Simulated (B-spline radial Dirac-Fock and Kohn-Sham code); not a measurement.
Magnetic form factor of the 3d shell of At⁵⁸⁺

System: the At⁵⁸⁺ ion, configuration [Ar] 3d9.

Level of theory: Dirac-Fock orbitals of the configuration average with a finite nucleus; a radial B-spline solver. ⟨j_K⟩ is the integral of the 3d radial density with the spherical Bessel function j_K(4πsr), s = sin θ/λ.

| s (Å⁻¹) | ⟨j0⟩ | ⟨j2⟩ | ⟨j4⟩ |
| --- | --- | --- | --- |
| 0 | 1.0000 | 0.0000 | 0.0000 |
| 0.07 | 0.9991 | 0.0004 | 0.0000 |
| 0.08 | 0.9988 | 0.0005 | 0.0000 |
| 0.11 | 0.9978 | 0.0009 | 0.0000 |
| 0.13 | 0.9969 | 0.0012 | 0.0000 |
| 0.17 | 0.9947 | 0.0021 | 0.0000 |
| 0.21 | 0.9919 | 0.0032 | 0.0000 |
| 0.26 | 0.9876 | 0.0049 | 0.0000 |
| 0.32 | 0.9813 | 0.0074 | 0.0000 |
| 0.41 | 0.9695 | 0.0121 | 0.0001 |
| 0.51 | 0.9533 | 0.0185 | 0.0001 |
| 0.64 | 0.9274 | 0.0286 | 0.0003 |
| 0.8 | 0.8889 | 0.0433 | 0.0008 |
| 1 | 0.8320 | 0.0645 | 0.0019 |
| 1.25 | 0.7503 | 0.0938 | 0.0044 |
| 1.56 | 0.6391 | 0.1307 | 0.0095 |

Radial moments of the shell: ⟨r²⟩ = 0.02498, ⟨r⁴⟩ = 0.001055, ⟨r⁶⟩ = 6.770e-05 in powers of bohr.

Values without a named source are computed, but for edge energies of neutral atoms, which are taken from tables.
